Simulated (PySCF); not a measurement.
Highest occupied level (eV) of eight compounds of closed-shell metals: PBE beside M06-2X, computed with PySCF for isolated molecules in the bases named; differences from unrounded values. The eight are the first of their class met in an unordered collection, after screening for sound electronic states; none was chosen by its value. Each molecule has one DFT geometry for both levels.

```tsv
molecule	basis	M06-2X	PBE	difference
C2H6MgSe, SMILES [Mg]([CH2]C)[SeH]	def2-TZVP	-7.71	?	?
CH5NSZn, SMILES C[S][Zn][NH2]	def2-TZVP	-7.80	-5.47	2.33
GaFBr2, SMILES [F][Ga]([Br])[Br]	def2-TZVP	-10.25	?	?
CF₂GaNO, SMILES O=C=[N][Ga]([F])[F]	def2-TZVP	-10.92	-7.99	2.93
Zn(Et)(NH2) (C₂H₇NZn), SMILES C[CH2][Zn][NH2]	def2-TZVP	-7.94	-5.27	2.67
AlFH4O2Si, SMILES [OH][Al]([F])[O][SiH3]	def2-TZVP	-10.27	?	?
Al(H)(vinyl)(OMe) (C3H7AlO), SMILES C=[CH][AlH][O]C	def2-TZVP	-9.17	-6.44	2.73
CH4BeSSe, SMILES C[S][Be][SeH]	def2-TZVPD	-8.35	-6.05	2.30
```

Question: Complete the blanks. (An estimate is asked for; the answer gives what the named calculation found.)

Answer: 
- AlFH4O2Si, SMILES [OH][Al]([F])[O][SiH3], PBE: -7.43
- AlFH4O2Si, SMILES [OH][Al]([F])[O][SiH3], difference: 2.84
- C2H6MgSe, SMILES [Mg]([CH2]C)[SeH], PBE: -5.51
- C2H6MgSe, SMILES [Mg]([CH2]C)[SeH], difference: 2.20
- GaFBr2, SMILES [F][Ga]([Br])[Br], PBE: -7.69
- GaFBr2, SMILES [F][Ga]([Br])[Br], difference: 2.56

PBE lies below M06-2X in 0 and above it in 8 of the eight; the mean signed difference is 2.57 and the largest 2.93 eV.
